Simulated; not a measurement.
Results at the PBE0-D4/def2-TZVP geometry: HOMO energy (PBE/def2-TZVPP) -6.21 eV; LUMO energy (ωB97M-V/def2-TZVPP) 1.43 eV; HOMO energy (ωB97M-V/def2-TZVPP) -10.18 eV.

Each molecule was computed in one conformer, which needn't be the lowest.

(1) Which molecule gave them?
A. `CC(C)[NH][Sn]([F])([F])[NH]C(C)C`
B. `[CH3][Sn]([F])([F])[F]`
C. `C[O][SnH]([SH])[Cl]`
D. `C[O][SnH]([CH3])[O]CC(F)(F)F`

## Answers

(1) D. The others give `C[O][SnH]([SH])[Cl]`: -6.55, 0.46, -10.16; `[CH3][Sn]([F])([F])[F]`: -8.65, 0.20, -12.43; `CC(C)[NH][Sn]([F])([F])[NH]C(C)C`: -5.81, 0.85, -9.55.

Wall-clock times of runs on species here: PBE0-D4/def2-TZVP vibrational analysis (2 runs), 86 s to 2.4 min each. They ran on 4 threads (processor not recorded). Development build of the program.
